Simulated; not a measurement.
Results of a calculation; reference values are marked as such.
Rf I, configuration [Rn] 5f14 6d2 7s1.5 7p0.5 (fractional occupations, a model configuration). Code: a radial shooting solver on a logarithmic mesh with Libxc functionals. Model: scalar-relativistic Kohn-Sham, PBE, spin-polarised, spherical densities, finite nucleus; open shells are filled with parallel spins first (spin-orbit coupling, left out, can overturn this in heavy ions); Fermi nuclear charge, rms radius 5.95 fm (estimated from 0.836 A^(1/3) + 0.57 fm).

Unscreened Slater integrals over Kohn-Sham orbitals (hartree). They are taken over the spin-up orbitals.

F0(7p,7p): 0.17841
F2(7p,7p): 0.094348
F0(7p,6d): 0.21642
F2(7p,6d): 0.080640
G1(7p,6d): 0.063453
G3(7p,6d): 0.042970
F0(7p,7s): 0.21086
G1(7p,7s): 0.10196
F0(7p,5f): 0.23582
F2(7p,5f): 0.026308
G2(7p,5f): 0.0062157
G4(7p,5f): 0.0054656
F0(6d,6d): 0.33612
F2(6d,6d): 0.16800
F4(6d,6d): 0.10833
F0(6d,7s): 0.30137
G2(6d,7s): 0.12663
F0(6d,5f): 0.44052
F2(6d,5f): 0.11307
F4(6d,5f): 0.054318
G1(6d,5f): 0.050484
G3(6d,5f): 0.039024
G5(6d,5f): 0.029698
F0(7s,7s): 0.28137
F0(7s,5f): 0.36012
G3(7s,5f): 0.015841
F0(5f,5f): 0.96448
F2(5f,5f): 0.47955
F4(5f,5f): 0.31435
F6(5f,5f): 0.23141

Derived for the open shells (J is the average intra-shell exchange parameter used in DFT+U). 6d: Racah B = F2/49 - 5 F4/441 = 0.002200 hartree, C = 35 F4/441 = 0.008598 hartree, C/B = 3.91, F4/F2 = 0.645, J = (F2 + F4)/14 = 0.01974 hartree. 7p: J = F2/5 = 0.01887 hartree.

Cost: the run behind this took 0.5 s on one thread (processor not recorded).
